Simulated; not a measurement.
Results of a calculation; reference values are marked as such.
The oxygen ion O4+, configuration [He] 2s2.

Code: a radial shooting solver on a logarithmic mesh with Libxc functionals. Model: non-relativistic Kohn-Sham, PBE, spin-unpolarised, spherical densities, point nucleus.

Energy parts (Ry):
total: -136.60144
kinetic: 136.41772
electron-nucleus: -294.72851
Hartree: 33.69209
exchange-correlation: -11.98274

Orbitals (lengths in bohr, moments of r in powers of bohr):
| orbital | occ. | eigenvalue (Ry) | <r> |
|---|---|---|---|
| 1s | 2 | -45.57021 | 0.1989 |
| 2s | 2 | -7.54353 | 0.9317 |
| 2p | 0 | -6.55954 | 0.8536 |

The highest occupied level is 2s at -102.64 eV. For comparison, the ionisation energy in NIST's Atomic Spectra Database is 113.90 eV (measured). In exact Kohn-Sham theory the highest level is minus the ionisation energy, but local and semilocal functionals leave it too shallow, through self-interaction and a potential that decays too fast; potentials with the right tail come closer.

Timing: the calculation behind this took 0.05 s (wall time) on one thread (processor not recorded).
